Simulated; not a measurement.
**Relative stability**

Two relaxed structures of CH₄BFSi, closed shell (PBE0-D4/def2-TZVP; forces vanish, vibrations not checked).

A:

```tsv
atom	x (Å)	y (Å)	z (Å)
B1	-0.6535	1.1058	-0.4572
Si2	0.7717	-0.8455	0.8561
C3	-0.1605	-0.3120	-0.5122
F4	-0.4253	-1.1232	-1.5612
H5	-1.3039	1.5861	-1.3378
H6	-0.3677	1.7481	0.5128
H7	1.3560	-2.1972	1.0172
H8	1.0175	0.0974	1.9588
```

B:

```
8
angstrom
B -0.8405 1.3146 -0.1016
Si -0.0252 -0.2852 -0.4834
C 1.0396 -1.2564 0.6792
F -0.6440 -1.2260 -1.6235
H 1.9134 -1.6624 0.1652
H -1.0594 2.4724 -0.0393
H 0.4809 -2.0829 1.1240
H 1.3859 -0.5994 1.4807
```

Computed with an electronic-structure code (basis: def2-TZVPP); correlated methods freeze the cores. B3LYP uses VWN-RPA correlation.

(1) Which structure is lower at CCSD(T), and by how much? (To be estimated.)

The T1 diagnostic stays at or below 0.015. The restricted Hartree–Fock reference is unstable towards an unrestricted one at one or more of these structures.

## Answers

(1) The calculation gives: B, by 1.027 eV (electronic energy, against the other). By their contacts, A is CH₄BFSi ([BH2][C]([F])[SiH2]) and B is CH₄BFSi ([BH][Si]([CH3])[F]).

All methods give the same order:

| method | E(B) − E(A) (eV) |
| --- | --- |
| PBE-D4 | -0.772 |
| r2SCAN-D4 | -0.888 |
| PBE0-D4 | -0.895 |
| B3LYP-D4 | -0.839 |
| wB97M-V | -0.913 |
| HF | -1.062 |
| MP2 | -0.969 |
| CCSD | -1.078 |
| CCSD(T) | -1.027 |

Labels in which every atom is bracketed show which atoms are joined, not bond orders.

For scale, one of the runs: CCSD(T)/def2-TZVPP, 191 basis functions, launched by `dft run in.yaml --threads 2 --pin off --events-out ev --progress --plain --max-ram 4352MiB`. The run took 44 s on 2 CPU threads of an Arm Neoverse V2 (shared host), with 2.1 GiB of host memory at its peak.
